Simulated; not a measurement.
The numbers below are computed, except where a source is named.
Th82+, configuration [He] 2s2 2p4. Level of theory: Dirac Kohn-Sham, exchange-only PBE, spin-unpolarised, spherical densities, finite nucleus; open shells fill j = l - 1/2 first; Fermi nuclear charge, rms radius 5.7848 fm (a radial shooting solver on a logarithmic mesh with Libxc functionals).

Normalised radial functions P(r) = r R(r) (large component), r in bohr:

r,1s1/2,2s1/2,2p1/2
0.0006681,2.0410,0.8433,0.1210
0.0008839,2.4770,1.0193,0.1565
0.00117,2.9858,1.2219,0.2035
0.001547,3.5682,1.4487,0.2666
0.002048,4.2168,1.6926,0.3524
0.002709,4.9110,1.9385,0.4701
0.003585,5.6106,2.1592,0.6324
0.004743,6.2493,2.3109,0.8558
0.006275,6.7318,2.3298,1.1599
0.008303,6.9381,2.1328,1.5645
0.01099,6.7452,1.6281,2.0816
0.01454,6.0711,0.7448,2.7007
0.01923,4.9352,-0.5136,3.3667
0.02545,3.5069,-2.0000,3.9574
0.03367,2.0864,-3.3788,4.2825
0.04455,0.9817,-4.1847,4.1369
0.05895,0.3387,-4.0511,3.4276
0.07799,0.0776,-3.0251,2.3126
0.1032,0.0103,-1.6586,1.1870
0.1365,0.0007,-0.6164,0.4236
0.1807,0.0000,-0.1386,0.0933

1s1/2: eigenvalue -119071 eV, 0 radial nodes, <r> = 0.0141 bohr, 90 % of the charge inside 0.0260 bohr. 2s1/2: eigenvalue -28874 eV, 1 radial node at r = 0.0173 bohr, <r> = 0.0572 bohr, 90 % of the charge inside 0.0901 bohr. 2p1/2: eigenvalue -28374 eV, 0 radial nodes, <r> = 0.0463 bohr, 90 % of the charge inside 0.0779 bohr.

Run time: the calculation behind this needed 0.03 s of wall time on one thread (processor not recorded).
